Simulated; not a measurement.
Ionisation of the rutherfordium ion Rf+, [Rn] 5f14 6d1 7s2, to [Rn] 5f14 7s2 as the strength of local exchange is varied. Method: scalar-relativistic Kohn-Sham, Slater X-alpha exchange (alpha = 2/3 is LDA exchange), no correlation, spin-polarised, spherical densities, point nucleus; open shells are filled with parallel spins first (spin-orbit coupling, left out, can overturn this in heavy ions); computed with a radial shooting solver on a logarithmic mesh with Libxc functionals.

[
 {"alpha": "0.611", "E(Rf+) (hartree)": "-38447.2321", "exchange (hartree)": "-515.8665", "IE (eV)": "12.278", "-e of the level emptied (eV)": "8.207 (6d)", "<r> of it (bohr)": "2.527"},
 {"alpha": "0.663", "E(Rf+) (hartree)": "-38491.6400", "exchange (hartree)": "-560.4511", "IE (eV)": "12.880", "-e of the level emptied (eV)": "8.754 (6d)", "<r> of it (bohr)": "2.477"},
 {"alpha": "0.667", "E(Rf+) (hartree)": "-38495.0582", "exchange (hartree)": "-563.8851", "IE (eV)": "12.927", "-e of the level emptied (eV)": "8.797 (6d)", "<r> of it (bohr)": "2.474"},
 {"alpha": "0.91", "E(Rf+) (hartree)": "-38703.3155", "exchange (hartree)": "-773.6791", "IE (eV)": "15.932", "-e of the level emptied (eV)": "11.575 (6d)", "<r> of it (bohr)": "2.281"},
 {"alpha": "1.004", "E(Rf+) (hartree)": "-38784.1920", "exchange (hartree)": "-855.4554", "IE (eV)": "17.175", "-e of the level emptied (eV)": "12.743 (6d)", "<r> of it (bohr)": "2.219"},
 {"alpha": "1.039", "E(Rf+) (hartree)": "-38814.3506", "exchange (hartree)": "-885.9924", "IE (eV)": "17.648", "-e of the level emptied (eV)": "13.190 (6d)", "<r> of it (bohr)": "2.197"}
]

NIST Atomic Spectra Database: 14.35 +/- 0.04 eV (theoretical). The Delta-SCF value meets it near alpha = 0.78. Open shells are spherical and high-spin; term and fine-structure splittings are not resolved. Spin-orbit splitting is averaged out at the scalar-relativistic level.

Timing: 12 timed runs behind this needed 0.49 to 0.53 s of wall time each (median 0.5 s), on one thread (processor not recorded).
